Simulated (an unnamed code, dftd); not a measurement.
Species: CH2NO, charge 0, doublet. CH2NO (SMILES [NH]C=O, doublet).
B3LYP-D3(BJ)/def2-TZVP minimum from the unnamed code:
```
C
O 1 1.2023
N 1 1.3855 2 125.92
H 3 1.0255 1 111.59 2 -114.94
H 1 1.1150 2 122.69 3 174.83
```
Charge 0, spin multiplicity 2.

Quantity: enthalpy of formation at 298 K (by atomisation, with harmonic B3LYP-D3(BJ) thermal terms and the atoms' measured values of the G2/97 table; no spin-orbit terms), in kcal/mol. UHF or UKS for unpaired electrons; spin-orbit terms are left out. Correlated methods leave the cores frozen. Rows without X2C or -DK are non-relativistic. CBS(X,Y): correlation extrapolated as X^-3, Hartree-Fock from the larger set. A bracket is a step between two methods taken in the basis named. The functionals are non-relativistic, so their misses hold any scalar relativity. Double hybrids freeze cores in their MP2 part. '+ core + X2C': CCSD(T) terms for core correlation (cc-pwCVTZ) and scalar relativity (cc-pVTZ-DK). For partners of very few electrons the exact lower level stands in for a higher one.

```
level                                                                            program  enthalpy of formation at 298 K (kcal/mol)  difference against the last row
------------------------------------------------------------------------  --------------  -----------------------------------------  -------------------------------
B2PLYP/def2-TZVPD                                                                unnamed                                       19.5                              2.2
B2GP-PLYP-D4/def2-TZVPD                                                  unnamed + dftd4                                       23.2                              5.9
MP2/cc-pVQZ                                                                      unnamed                                       13.8                             -3.5
CCSD(T)/cc-pVDZ                                                                  unnamed                                       63.3                             46.0
CCSDT(Q)/cc-pVDZ                                                                 unnamed                                       62.3                             45.0
CCSD(T)/CBS(cc-pVTZ,cc-pVQZ) + [CCSDT(Q) - CCSD(T)]/cc-pVDZ + core + X2C         unnamed                                       17.3                              0.0
```
